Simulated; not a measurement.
Reactions of C3H9AlFN (`CC(C)[NH][AlH][F]`).

Computed with an electronic-structure code on PBE0-D4/def2-TZVP structures; ΔE is electronic, products minus reactants. CCSD(T)/CBS adds triple-zeta CCSD(T) − MP2 to the extrapolated MP2 energy (def2 sets, frozen cores). This one scheme is used for every species. Double bonds are as drawn, so ΔE can hold a change between cis and trans. Functionals use def2-TZVPP. B3LYP here is the variant with VWN-RPA as its local correlation; programs differ in this. For Br, Se outer-core shells are correlated without core-valence functions, which leaves a few kJ/mol of doubt a bond. Scalar relativity is left out up to krypton. One conformer a species, not always the lowest.

```
                                                                            reaction  CCSD(T)/CBS(def2) (kcal/mol)
`CC(C)[NH][AlH][F]` + `F/C(Br)=C\[SiH3]` → `CC(C)[NH][Al]([F])[F]` + `[SiH3]/C=C/Br`                             ?
                         `CC(C)[NH][AlH][F]` + `C[SeH]` → `C[Se][AlH][F]` + `CC(C)N`                          -5.5
                `CC(C)[NH][AlH][F]` + `CN[SiH3]` → `C[N]([SiH3])[AlH][F]` + `CC(C)N`                          -1.4
                                `CC(C)[NH][AlH][F]` + H–F → `[F][AlH][F]` + `CC(C)N`                         -21.7
                           `CC(C)[NH][AlH][F]` + CH₃NH₂ → `C[NH][AlH][F]` + `CC(C)N`                           0.0
```

(1) Fill in the missing values. (Best estimate.)

Largest T1 diagnostic: 0.013, for `[F][AlH][F]`.

Results:

(1) The calculation gave: `CC(C)[NH][AlH][F]` + `F/C(Br)=C\[SiH3]` → `CC(C)[NH][Al]([F])[F]` + `[SiH3]/C=C/Br`: -62.9 kcal/mol.

Wall times of runs on species here (2 to 15 atoms): PBE0-D4/def2-TZVPP single point (13 runs), 0.15 to 22 s each on 2 to 4 threads, plus one NVIDIA H100 GPU for 2 of the runs; PBE0-D4/def2-TZVP vibrational analysis (9 runs), 1.2 s to 2.8 min each on 2 to 4 threads. They ran on various AMD EPYC, Arm Neoverse and Intel Xeon processors (where recorded). Some hosts and some GPUs were shared with other jobs. The program was a development build.
